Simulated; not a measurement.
Ionisation ladder of niobium, from Nb+ to Nb12+. Each ion is in the ground configuration listed by NIST, and IE = E(next ion) - E(this ion). All-electron calculation, Dirac Kohn-Sham, PBE, spin-unpolarised, spherical densities, point nucleus; open shells fill j = l - 1/2 first. Program: a radial shooting solver on a logarithmic mesh with Libxc functionals.

species      configuration  E (hartree)  IE, Delta-SCF (eV)  -e(HOMO) (eV)   HOMO  <r> HOMO (bohr)  IE, NIST (eV)       kind  error (eV)
Nb+               [Kr] 4d4  -3819.88149              14.080          9.331  4d3/2             2.05         14.320  semi-emp.      -0.240
Nb2+              [Kr] 4d3  -3819.36408              24.800         19.157  4d3/2             1.85         25.040  semi-emp.      -0.240
Nb3+              [Kr] 4d2  -3818.45271              37.020         30.689  4d3/2             1.71          37.61       exp.      -0.591
Nb4+              [Kr] 4d1  -3817.09226              50.445         43.549  4d3/2             1.60         50.573       exp.      -0.128
Nb5+                  [Kr]  -3815.23845              102.00         93.223  4p3/2             1.24         102.07  semi-emp.        -0.1
Nb6+     [Ar] 3d10 4s2 4p5  -3811.49007              119.96         110.88  4p3/2             1.21          119.1       exp.        +0.9
Nb7+     [Ar] 3d10 4s2 4p4  -3807.08151              138.50         129.14  4p3/2             1.18            136     theory        +2.5
Nb8+     [Ar] 3d10 4s2 4p3  -3801.99160              157.56         147.95  4p3/2             1.15            159  semi-emp.        -1.6
Nb9+     [Ar] 3d10 4s2 4p2  -3796.20138              180.22         170.23  4p1/2             1.11            180     theory        +0.2
Nb10+    [Ar] 3d10 4s2 4p1  -3789.57826              200.47         190.28  4p1/2             1.09          200.3  semi-emp.        +0.2
Nb11+        [Ar] 3d10 4s2  -3782.21122              248.05         237.21  4s1/2             1.02          246.1  semi-emp.        +2.0
Nb12+        [Ar] 3d10 4s1  -3773.09540              270.09         258.98  4s1/2             1.01         268.59       exp.        +1.5

Reference values: NIST Atomic Spectra Database (exp. = measured, semi-emp. = semi-empirical, theory = theoretical value adopted there). Errors are taken from the NIST values before rounding. The ionisation energy per charge of the ion left behind rises most, in proportion, at Nb5+ ([Kr]), from 10.089 to 17.000 eV. Against the entries that are not theoretical the mean signed error is -0.3 % and the largest -1.7 %. Spin polarisation and multiplet splitting are left out, so open shells lie too high by an amount that depends on their filling.

Beside tabulated values, note that spin-unpolarised runs miss the spin-polarisation part of the exchange energy of open shells.

Time and hardware: 13 timed runs behind this needed 0.11 to 5.3 s of wall time each (median 0.15 s), on one thread (processor not recorded).
